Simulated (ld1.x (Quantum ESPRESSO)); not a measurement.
# PBEsol TM dataset for samarium (Sm), scalar-relativistic all-electron reference.

The input file (ld1.x (Quantum ESPRESSO) 7.5):

```
&input
   title='Sm', zed=62., rel=1, dft='PBESOL', iswitch=3,
   config='[Xe] 4f6 5d0 6s1 6p1',
   nld=4, rlderiv=3.65, eminld=-5.0, emaxld=5.0, deld=0.02
 /
 &inputp
   pseudotype=2, tm=.true., lloc=0,
   nlcc=.true., new_core_ps=.true., rcore=0.60,
   file_pseudopw='Sm.UPF', file_wfcaegen='ae.wfc', file_wfcncgen='nc.wfc', file_beta='beta', file_chi='chi'
 /
4
5P  2  1   6.00   0.00  2.65  2.65  0.0
5D  3  2   0.00   0.00  3.35  3.35  0.0
4F  4  3   6.00   0.00  0.90  0.90  0.0
5S  1  0   2.00   0.00  1.45  1.45  0.0
 &test
   configts(1)='4f6 5s2 5p6 5d0 6s1 6p1'
 /
```

Command:

```bash
ld1.x < Sm.in > Sm.out
```

The program printed (shortened: banner, matrices, multipoles, cross overlaps and the repeated all-electron block are left out):

```
Program LD1 v.7.5
     --------------------------- All-electron run ----------------------------

     Sm
     scalar relativistic calculation

     atomic number is 62.00
     dft =PBESOL   lsd =0 sic =0 latt =0  beta=0.20 tr2=1.0E-14
     Exchange-correlation= PBESOL
                           (   1   4  10   8   0   0   0)
     mesh =1259 r(mesh) =  99.27220 a.u. xmin = -7.00 dx = 0.01250
     1 Ry =  13.60569312 eV, c = 137.03599908

     n l     nl                  e(Ry)          e(Ha)          e(eV)
     1 0     1S 1( 2.00)     -3429.5553     -1714.7776    -46661.4767
     2 0     2S 1( 2.00)      -560.5222      -280.2611     -7626.2933
     2 1     2P 1( 6.00)      -500.0643      -250.0322     -6803.7218
     3 0     3S 1( 2.00)      -122.8629       -61.4315     -1671.6349
     3 1     3P 1( 6.00)      -103.9666       -51.9833     -1414.5372
     4 0     4S 1( 2.00)       -24.4703       -12.2351      -332.9350
     4 1     4P 1( 6.00)       -18.2604        -9.1302      -248.4454
     3 2     3D 1(10.00)       -78.3769       -39.1885     -1066.3726
     5 0     5S 1( 2.00)        -3.2801        -1.6401       -44.6287
     5 1     5P 1( 6.00)        -1.8051        -0.9025       -24.5591
     4 2     4D 1(10.00)        -9.5517        -4.7759      -129.9581
     4 3     4F 1( 6.00)        -0.2783        -0.1391        -3.7861
     5 2     5D 1( 0.00)        -0.1954        -0.0977        -2.6582
     6 0     6S 1( 1.00)        -0.3161        -0.1580        -4.3006
     6 1     6P 1( 1.00)        -0.1311        -0.0655        -1.7835

     final scf error:  1.9E-16 reached in  31 iterations

     Etot =  -20846.892652 Ry,  -10423.446326 Ha, -283636.423994 eV

     Ekin =   22284.022143 Ry,   11142.011072 Ha,  303189.566826 eV
     Encl =  -50753.717665 Ry,  -25376.858832 Ha, -690539.507400 eV
     Eh   =    8085.840267 Ry,    4042.920133 Ha,  110013.461311 eV
     Exc  =    -463.037397 Ry,    -231.518699 Ha,   -6299.944732 eV

     normalization and overlap integrals

     s(1S/1S) =  1.000000  <r> =   0.0227  <r2> =    0.0007  r(max) =   0.0144
     s(2S/2S) =  1.000000  <r> =   0.0970  <r2> =    0.0111  r(max) =   0.0819
     s(2P/2P) =  1.000000  <r> =   0.0855  <r2> =    0.0089  r(max) =   0.0662
     s(3S/3S) =  1.000000  <r> =   0.2550  <r2> =    0.0743  r(max) =   0.2341
     s(3P/3P) =  1.000000  <r> =   0.2534  <r2> =    0.0744  r(max) =   0.2283
     s(4S/4S) =  1.000000  <r> =   0.5793  <r2> =    0.3787  r(max) =   0.5408
     s(4P/4P) =  1.000000  <r> =   0.6134  <r2> =    0.4280  r(max) =   0.5615
     s(3D/3D) =  1.000000  <r> =   0.2310  <r2> =    0.0628  r(max) =   0.1869
     s(5S/5S) =  1.000000  <r> =   1.4090  <r2> =    2.2345  r(max) =   1.2654
     s(5P/5P) =  1.000000  <r> =   1.6570  <r2> =    3.1232  r(max) =   1.4339
     s(4D/4D) =  1.000000  <r> =   0.6709  <r2> =    0.5226  r(max) =   0.5903
     s(4F/4F) =  1.000000  <r> =   1.0114  <r2> =    1.4301  r(max) =   0.6129
     s(5D/5D) =  1.000000  <r> =   3.1199  <r2> =   12.0880  r(max) =   2.1391
     s(6S/6S) =  1.000000  <r> =   4.2295  <r2> =   20.2930  r(max) =   3.6160
     s(6P/6P) =  1.000000  <r> =   5.7588  <r2> =   37.7937  r(max) =   4.8811

     ------------------------ End of All-electron run ------------------------

     --------------------- Generating NC pseudopotential ---------------------

      Generating local pot.: lloc=0, matching radius rcloc =   1.4500

      Computing core charge for nlcc:

       r > 0.61 : true rho core
      Core charge pseudized with two Bessel functions
      Integrated core pseudo-charge :  24.55

      Wfc   5P  rcut= 2.646  Using Troullier-Martins method

      Wfc   5D  rcut= 3.313  Using Troullier-Martins method

      Wfc   4F  rcut= 0.903  Using Troullier-Martins method

     ------------------- End of pseudopotential generation -------------------

     Computing logarithmic derivative in   3.63873
     Computing logarithmic derivative in   3.63873
     Computing the partial wave expansion
       no projector for channel:   0
     R is outside the sphere for l=    1 j= 0.00
     R is outside the sphere for l=    2 j= 0.00
     R is outside the sphere for l=    3 j= 0.00

     ---------------------- Testing the pseudopotential ----------------------

     Sm
     scalar relativistic calculation

     atomic number is 62.00   valence charge is 16.00
     dft =PBESOL   lsd =0 sic =0 latt =0  beta=0.20 tr2=1.0E-14
     mesh =1259 r(mesh) =  99.27220 xmin = -7.00 dx = 0.01250

     n l     nl             e AE (Ry)        e PS (Ry)    De AE-PS (Ry)
     4 3     4F   1( 6.00)       -0.27827       -0.27804       -0.00024
     1 0     5S   1( 2.00)       -3.28015       -3.28018        0.00003
     2 1     5P   1( 6.00)       -1.80506       -1.80506        0.00000
     3 2     5D   1( 0.00)       -0.19537       -0.19537       -0.00000
     2 0     6S   1( 1.00)       -0.31609       -0.31909        0.00300
     3 1     6P   1( 1.00)       -0.13109       -0.13275        0.00166

     eps = 3.6E-15  iter = 14

     Etot =  -20846.892652 Ry,  -10423.446326 Ha, -283636.423994 eV
     Etotps =  -235.242119 Ry,    -117.621060 Ha,   -3200.632084 eV

     Ekin =     192.414289 Ry,      96.207145 Ha,    2617.929770 eV
     Encl =    -302.306404 Ry,    -151.153202 Ha,   -4113.088163 eV
     Ehrt =     147.281756 Ry,      73.640878 Ha,    2003.870371 eV
     Ecxc =    -100.143491 Ry,     -50.071746 Ha,   -1362.521608 eV
     (Ecc =     -71.660312 Ry,     -35.830156 Ha,    -974.988220 eV)
     Epseu=    -172.488269 Ry,     -86.244134 Ha,   -2346.822455 eV

     ---------------------- End of pseudopotential test ----------------------
```

ld1.x takes every shell without a wave as core, so the model core holds the 6p, 6s electrons as well and exchange and correlation see them twice. This cancels in the reference configuration, but the file is broken for other ones, and its errors say nothing about a proper core correction.

Generation and configuration tests took about 2.3 s on one core of a shared server CPU.

Transferability test of the new file with ld1.x, input:

```
&input
   title='Sm', zed=62., rel=1, dft='PBESOL', iswitch=2,
   config='[Xe] 4f6 5d0 6s1 6p1'
 /
 &test
   file_pseudo='Sm.UPF', nconf=8,
   configts(1)='4f6 5s2 5p6 5d0 6s1 6p1',
   configts(2)='4f6 5s2 5p6 5d0 6s2 6p0',
   configts(3)='4f6 5s2 5p6 5d0 6s1 6p0',
   configts(4)='4f6 5s2 5p6 5d0 6s0 6p0',
   configts(5)='4f6 5s1 5p6 5d0 6s2 6p0',
   configts(6)='4f6 5s2 5p6 5d0 6s1.5 6p0',
   configts(7)='4f5 5s2 5p6 5d0 6s2 6p0',
   configts(8)='4f5 5s2 5p6 5d1 6s2 6p0'
 /
```

```bash
ld1.x < Sm.test.in > Sm.test.out
```

Pseudopotential blocks of its output, shortened (energy terms left out):

```
     ---------------------- Testing the pseudopotential ----------------------

     n l     nl             e AE (Ry)        e PS (Ry)    De AE-PS (Ry)
     4 3     4F   1( 6.00)       -0.27827       -0.27804       -0.00024
     1 0     5S   1( 2.00)       -3.28015       -3.28018        0.00003
     2 1     5P   1( 6.00)       -1.80506       -1.80506        0.00000
     3 2     5D   1( 0.00)       -0.19537       -0.19537        0.00000
     2 0     6S   1( 1.00)       -0.31609       -0.31909        0.00300
     3 1     6P   1( 1.00)       -0.13109       -0.13275        0.00166

     eps = 1.2E-15  iter = 14

     Etot =  -20846.892652 Ry,  -10423.446326 Ha, -283636.423994 eV
     Etotps =  -235.242121 Ry,    -117.621060 Ha,   -3200.632104 eV

     ---------------------- End of pseudopotential test ----------------------

          ---------------------- Testing the pseudopotential ----------------------

     n l     nl             e AE (Ry)        e PS (Ry)    De AE-PS (Ry)
     4 3     4F   1( 6.00)       -0.18435       -0.19122        0.00686  !
     1 0     5S   1( 2.00)       -3.18243       -3.18953        0.00711  !
     2 1     5P   1( 6.00)       -1.70850       -1.71561        0.00711  !
     3 2     5D   1( 0.00)       -0.12488       -0.12880        0.00392
     2 0     6S   1( 2.00)       -0.26463       -0.27005        0.00543  !
     3 1     6P   1( 0.00)       -0.08758       -0.09734        0.00976  !

     eps = 6.4E-15  iter = 16

     Etot =  -20847.073605 Ry,  -10423.536802 Ha, -283638.885978 eV
     Etotps =  -235.421760 Ry,    -117.710880 Ha,   -3203.076215 eV
     dEtot_ae =      -0.180952 Ry
     dEtot_ps =      -0.179639 Ry,   Delta E=      -0.001314 Ry

     ---------------------- End of pseudopotential test ----------------------

          ---------------------- Testing the pseudopotential ----------------------

     n l     nl             e AE (Ry)        e PS (Ry)    De AE-PS (Ry)
     4 3     4F   1( 6.00)       -0.63325       -0.64547        0.01222  !
     1 0     5S   1( 2.00)       -3.63642       -3.64900        0.01257  !
     2 1     5P   1( 6.00)       -2.16131       -2.17320        0.01189  !
     3 2     5D   1( 0.00)       -0.53032       -0.54474        0.01442  !
     2 0     6S   1( 1.00)       -0.61850       -0.64509        0.02659  !
     3 1     6P   1( 0.00)       -0.38770       -0.42416        0.03647  !

     eps = 3.5E-15  iter = 11

     Etot =  -20846.635297 Ry,  -10423.317649 Ha, -283632.922500 eV
     Etotps =  -234.968412 Ry,    -117.484206 Ha,   -3196.908102 eV
     dEtot_ae =       0.257355 Ry
     dEtot_ps =       0.273709 Ry,   Delta E=      -0.016354 Ry

     ---------------------- End of pseudopotential test ----------------------

          ---------------------- Testing the pseudopotential ----------------------

     n l     nl             e AE (Ry)        e PS (Ry)    De AE-PS (Ry)
     4 3     4F   1( 6.00)       -1.15663       -1.17039        0.01376  !
     1 0     5S   1( 2.00)       -4.16597       -4.17976        0.01379  !
     2 1     5P   1( 6.00)       -2.68645       -2.69971        0.01326  !
     3 2     5D   1( 0.00)       -0.99661       -1.02126        0.02465  !
     2 0     6S   1( 0.00)       -1.00026       -1.05859        0.05833  !
     3 1     6P   1( 0.00)       -0.70976       -0.79552        0.08576  !

     eps = 5.1E-15  iter = 10

     Etot =  -20845.827766 Ry,  -10422.913883 Ha, -283621.935472 eV
     Etotps =  -234.118796 Ry,    -117.059398 Ha,   -3185.348491 eV
     dEtot_ae =       1.064887 Ry
     dEtot_ps =       1.123325 Ry,   Delta E=      -0.058438 Ry

     ---------------------- End of pseudopotential test ----------------------

          ---------------------- Testing the pseudopotential ----------------------

     n l     nl             e AE (Ry)        e PS (Ry)    De AE-PS (Ry)
     4 3     4F   1( 6.00)       -1.04150       -1.03441       -0.00709  !
     1 0     5S   1( 1.00)       -4.01332       -4.02122        0.00790  !
     2 1     5P   1( 6.00)       -2.49653       -2.50717        0.01064  !
     3 2     5D   1( 0.00)       -0.73649       -0.74017        0.00369
     2 0     6S   1( 2.00)       -0.73385       -0.74314        0.00929  !
     3 1     6P   1( 0.00)       -0.46230       -0.48109        0.01879  !

     eps = 3.5E-15  iter = 12

     Etot =  -20843.489640 Ry,  -10421.744820 Ha, -283590.123650 eV
     Etotps =  -231.826923 Ry,    -115.913461 Ha,   -3154.165966 eV
     dEtot_ae =       3.403013 Ry
     dEtot_ps =       3.415198 Ry,   Delta E=      -0.012186 Ry

     ---------------------- End of pseudopotential test ----------------------

          ---------------------- Testing the pseudopotential ----------------------

     n l     nl             e AE (Ry)        e PS (Ry)    De AE-PS (Ry)
     4 3     4F   1( 6.00)       -0.39836       -0.40809        0.00972  !
     1 0     5S   1( 2.00)       -3.39882       -3.40889        0.01007  !
     2 1     5P   1( 6.00)       -1.92457       -1.93429        0.00973  !
     3 2     5D   1( 0.00)       -0.31873       -0.32759        0.00885  !
     2 0     6S   1( 1.50)       -0.43695       -0.45124        0.01429  !
     3 1     6P   1( 0.00)       -0.23249       -0.25337        0.02088  !

     eps = 8.6E-15  iter = 11

     Etot =  -20846.898767 Ry,  -10423.449384 Ha, -283636.507194 eV
     Etotps =  -235.242036 Ry,    -117.621018 Ha,   -3200.630956 eV
     dEtot_ae =      -0.006115 Ry
     dEtot_ps =       0.000084 Ry,   Delta E=      -0.006199 Ry

     ---------------------- End of pseudopotential test ----------------------

          ---------------------- Testing the pseudopotential ----------------------

     n l     nl             e AE (Ry)        e PS (Ry)    De AE-PS (Ry)
     4 3     4F   1( 5.00)       -1.21578       -1.24909        0.03332  !
     1 0     5S   1( 2.00)       -4.06239       -4.05798       -0.00441
     2 1     5P   1( 6.00)       -2.52500       -2.53241        0.00741  !
     3 2     5D   1( 0.00)       -0.73775       -0.73139       -0.00636  !
     2 0     6S   1( 2.00)       -0.73409       -0.74354        0.00945  !
     3 1     6P   1( 0.00)       -0.46342       -0.48256        0.01914  !

     eps = 2.5E-15  iter = 12

     Etot =  -20846.396084 Ry,  -10423.198042 Ha, -283629.667842 eV
     Etotps =  -234.728258 Ry,    -117.364129 Ha,   -3193.640651 eV
     dEtot_ae =       0.496568 Ry
     dEtot_ps =       0.513862 Ry,   Delta E=      -0.017294 Ry

     ---------------------- End of pseudopotential test ----------------------

          ---------------------- Testing the pseudopotential ----------------------

     n l     nl             e AE (Ry)        e PS (Ry)    De AE-PS (Ry)
     4 3     4F   1( 5.00)       -0.58784       -0.63490        0.04706  !
     1 0     5S   1( 2.00)       -3.43534       -3.43690        0.00157
     2 1     5P   1( 6.00)       -1.91123       -1.92367        0.01244  !
     3 2     5D   1( 1.00)       -0.20293       -0.19916       -0.00377
     2 0     6S   1( 2.00)       -0.29536       -0.29978        0.00442
     3 1     6P   1( 0.00)       -0.09698       -0.10764        0.01066  !

     eps = 7.8E-15  iter = 18

     Etot =  -20846.855381 Ry,  -10423.427690 Ha, -283635.916892 eV
     Etotps =  -235.182709 Ry,    -117.591354 Ha,   -3199.823761 eV
     dEtot_ae =       0.037271 Ry
     dEtot_ps =       0.059412 Ry,   Delta E=      -0.022141 Ry

     ---------------------- End of pseudopotential test ----------------------
```
